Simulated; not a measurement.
Reactions of CH4S2Si, SMILES `S=C[SiH2]S`.

Computed with an electronic-structure code on PBE0-D4/def2-TZVP structures; ΔE is electronic, products minus reactants. CCSD(T)/CBS is the MP2 limit (def2-TZVPP, def2-QZVPP) plus CCSD(T) − MP2 in def2-TZVPP, frozen cores. This one scheme is used for every species. One conformer a species, not always the lowest.

Problem. Order these by ΔE at CCSD(T)/CBS, lowest first. (Best estimate.)
A. `S=C[SiH2]S` + H₂ → `[SiH3]C=S` + H₂S
B. `S=C[SiH2]S` → `S=CS` + `[SiH2]`
C. `S=C[SiH2]S` + `[SiH3]S` → `[SiH3]S[SiH2]S` + `C=S`
D. `S=C[SiH2]S` + H₂O → `O[SiH2]C=S` + H₂S
E. `S=C[SiH2]S` + `BO` → `BO[SiH2]S` + `C=S`
F. `S=C[SiH2]S` + `COCO` → `CO[SiH2]S` + `OCC=S`
G. `S=C[SiH2]S` + `CCS` → `CCSC=S` + `[SiH3]S`

Solution. F (-123.0 kJ/mol), E (-87.1 kJ/mol), C (-65.1 kJ/mol), D (-36.0 kJ/mol), G (-1.0 kJ/mol), A (+43.0 kJ/mol), B (+300.8 kJ/mol).

Largest T1 diagnostic: 0.018, for `S=CS`.

Wall times of runs on species here: PBE0-D4/def2-TZVP vibrational analysis (15 runs), 0.15 s to 2.5 min each. They ran on 2 to 4 threads of various AMD EPYC, Arm Neoverse and Intel Xeon processors (where recorded), plus one NVIDIA H100 GPU for one of the runs. Some shared hosts and GPUs; development build.
